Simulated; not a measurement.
Saddle point of CH5BCl2, closed shell (BHCl₂ ([Cl][BH][Cl]) + CH₄ → CH₃BCl₂ ([CH3][B]([Cl])[Cl]) + H₂; bonds formed: B1–C6, H2–H5; bonds broken: B1–H2, H5–C6), PBE0-D4/def2-TZVP structure:

```xyz
9
angstrom
B -0.7932 0.0322 -0.1549
H -1.2456 -0.6503 0.8419
Cl -1.1942 -0.9062 -1.6332
Cl -1.4174 1.7038 0.0527
H -0.1692 -0.5245 0.7898
C 0.9371 0.0400 0.0621
H 1.3128 0.5909 0.9257
H 1.4419 -0.9205 -0.0516
H 1.1281 0.6347 -0.8322
```

Energies are electronic, without zero-point energy. Barriers and step energies count from the start structure reached by relaxing down the imaginary mode; all methods use the PBE0-D4 structures, on which another method's saddle can fall below an end. Program: an electronic-structure code. Basis: def2-TZVPP, with def2-QZVPP for the basis limit. Cores are frozen in the correlated methods. B3LYP uses VWN-RPA correlation. Extrapolation: Hartree–Fock as exp(−7.88 √X), correlation as X^−2.97.

| method | barrier (kcal/mol) | step energy (kcal/mol) |
| --- | --- | --- |
| SPW92 | 21.79 | 1.70 |
| PBE-D4 | ? | 2.90 |
| BLYP-D4 | 40.85 | 3.85 |
| r2SCAN-D4 | 35.99 | 3.01 |
| B97M-V | 39.11 | 3.60 |
| PBE0-D4 | 35.00 | 3.38 |
| B3LYP-D4 | ? | 4.35 |
| r2SCAN0-D4 | 37.33 | 3.44 |
| BHLYP-D4 | 45.53 | 5.13 |
| CAM-B3LYP-D4 | 41.53 | 4.62 |
| wB97X-V | 39.94 | 3.88 |
| wB97M-V | 39.63 | 3.46 |
| B2PLYP | 43.12 | 4.91 |
| PBE-QIDH | 37.67 | 3.65 |
| RPA on PBE | 43.72 | 4.98 |
| HF | ? | 7.98 |
| MP2 | 39.30 | 3.17 |
| CCSD | 44.56 | 5.02 |
| CCSD(T) | 42.18 | 4.32 |

**Question.** Fill in the withheld barriers. (Judge from chemistry; the value comes from the calculation.)

**Answer.** Computed: PBE-D4 32.85; B3LYP-D4 41.93; HF 60.51 kcal/mol. Each is the energy of the saddle less that of the start structure, by the same method.

For comparison, the barrier by CCSD(T) at an estimated basis limit (MP2 extrapolated from triple and quadruple zeta, plus CCSD(T) − MP2 in triple zeta) is 40.79 kcal/mol.

The T1 diagnostic stays at or below 0.011. The start structure is not quite a true minimum (one mode of 51i cm⁻¹). The end structure is not quite a true minimum (one mode of 74i cm⁻¹).

Labels in which every atom is bracketed show which atoms are joined, not bond orders.

For scale, one of the runs: CCSD(T)/def2-TZVPP, 216 basis functions, launched by `dft run in.yaml --threads 4 --pin off --events-out ev --progress --plain --max-ram 9574MiB`. The run took 42 s on 4 CPU threads of a Oxide Virtual Turin-like (shared host), with 3.1 GiB of host memory at its peak.
